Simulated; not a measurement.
Reactions of Cl2FH3SSi2 (`F[SiH](Cl)S[SiH2]Cl`).

Program: an electronic-structure code. Geometries: PBE0-D4/def2-TZVP. ΔE: electronic, gas phase. CCSD(T)/CBS adds triple-zeta CCSD(T) − MP2 to the extrapolated MP2 energy (def2 sets, frozen cores). This one scheme is used for every species. DFT in def2-TZVPP. One conformer a species, not always the lowest.

```csv
reaction,B2PLYP (kJ/mol),MP2/CBS(def2) (kJ/mol),CCSD(T)/CBS(def2) (kJ/mol)
`F[SiH](Cl)S[SiH2]Cl` + `CCC(N)=O` → `NC(=O)[SiH](F)Cl` + `CCS[SiH2]Cl`,104,112,109
`F[SiH](Cl)S[SiH2]Cl` + CH₃SH → `CS[SiH](F)Cl` + `S[SiH2]Cl`,-4,0,-2
`F[SiH](Cl)S[SiH2]Cl` + `C=C[SiH](O)[SiH2]O` → `C=C[SiH](Cl)S[SiH2]Cl` + `O[SiH2][SiH](O)F`,-23,-30,-26
`F[SiH](Cl)S[SiH2]Cl` + `[SiH3]C[SiH](Cl)Cl` → `F[SiH](Cl)C[SiH3]` + `Cl[SiH2]S[SiH](Cl)Cl`,1,1,1
```

Largest T1 diagnostic: 0.014, for `NC(=O)[SiH](F)Cl`.

Wall times of runs on species here: PBE0-D4/def2-TZVP vibrational analysis (6 runs), 7.5 s to 4 min each. They ran on 2 to 4 threads of Arm Neoverse V1 or Intel Xeon 6975P-C (where recorded). Some shared hosts; development build.
